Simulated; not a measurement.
Consider the silylene formation by 1,1-elimination: `CC(C)N(C)[SiH2]Cl` → `CNC(C)C` + `[SiH]Cl`.

Computed with an electronic-structure code on PBE0-D4/def2-TZVP structures; ΔE is electronic, products minus reactants. CCSD(T)/CBS adds triple-zeta CCSD(T) − MP2 to the extrapolated MP2 energy (def2 sets, frozen cores). This one scheme is used for every species. DFT in def2-TZVPP. One conformer a species, not always the lowest.

`CC(C)N(C)[SiH2]Cl`:

Z-matrix (Å, degrees):
```
C
C 1 1.522
H 1 1.093 2 111.6
H 1 1.092 2 110.8 3 120.9
H 1 1.092 2 110.2 3 -119.0
C 2 1.524 1 111.5 3 59.0
N 2 1.464 1 111.7 3 -68.1
H 2 1.097 1 107.3 3 176.5
H 6 1.092 2 110.9 1 179.6
H 6 1.093 2 111.4 1 -59.6
H 6 1.092 2 110.3 1 59.5
C 7 1.448 2 117.1 1 65.2
Si 7 1.697 2 120.0 1 -133.0
H 12 1.096 7 113.0 2 63.7
H 12 1.094 7 111.2 2 -58.2
H 12 1.092 7 109.6 2 -176.5
Cl 13 2.080 7 114.8 2 -80.0
H 13 1.480 7 108.9 2 37.6
H 13 1.480 7 108.9 2 162.2
```

`CNC(C)C`:

```xyz
16

C     0.663    1.575    1.134
N    -0.414    0.687    0.762
C    -0.016   -0.525    0.065
C    -1.233   -1.418   -0.094
C     0.667   -0.291   -1.280
H     0.259    2.422    1.692
H     1.353    1.046    1.798
H     1.254    1.976    0.295
H    -1.106    1.183    0.211
H     0.699   -1.034    0.726
H    -0.966   -2.372   -0.556
H    -1.978   -0.938   -0.738
H    -1.696   -1.611    0.874
H     0.975   -1.237   -1.733
H     1.558    0.332   -1.182
H    -0.019    0.205   -1.975
```

`[SiH]Cl`:

Z-matrix (Å, degrees):
```
Si
Cl 1 2.077
H 1 1.529 2 94.7
```

```csv
species,revPBE-D4 energy (Eh)
`CC(C)N(C)[SiH2]Cl`,-964.10228
`CNC(C)C`,-213.83999
`[SiH]Cl`,-750.16611
```

Question: Work out ΔE.

Answer: ΔE = (-213.83999) + (-750.16611) − (-964.10228) = 0.09618 Eh = +2.62 eV. CCSD(T)/CBS gives +2.73 eV.

Largest T1 diagnostic among the species: 0.013.

In def2-TZVPP, CCSD(T) changes the Hartree–Fock value by +0.18 eV (the triples alone add +0.04 eV) and MP2 changes it by +0.42 eV. The D4 term adds +0.27 eV with B3LYP and +0.16 eV with PBE0; it sums over pairs of atoms, weighted by their polarisabilities, and B3LYP, whose exchange is more repulsive, gets the larger term.

B3LYP here is the variant with VWN-RPA as its local correlation; programs differ in this.

Wall times of runs on species here (3 to 19 atoms): PBE-D4/def2-TZVPP single point (3 runs), 1.2 to 2.9 s each on 2 to 4 threads, plus one NVIDIA H100 GPU for one of the runs; PBE0-D4/def2-TZVPP single point (3 runs), 0.91 to 3.4 s each on 2 to 4 threads, plus one NVIDIA H100 GPU for one of the runs; CCSD(T)/def2-TZVPP single point (3 runs), 2.2 s to 9.6 min each on 2 to 4 threads, plus one NVIDIA H100 GPU for one of the runs; PBE0-D4/def2-TZVP vibrational analysis (2 runs), 11 s to 3.5 min each on 2 to 4 threads. The processor wasn't recorded. Some GPUs were shared, and the program was a development build.
